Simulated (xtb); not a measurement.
xtb input:

```bash
xtb mol.xyz --gfn 2 --ohess tight --chrg -1 --uhf 1
```
mol.xyz:
```
3

Be     0.02343723     0.01102085     0.03165426
H      0.51237287    -0.69122130     0.91987137
H     -0.57356470     0.71482606    -0.94237816
```

Problem. Which total energy does the run end on?

Solution. -1.77728 Eh (GFN2-xTB).
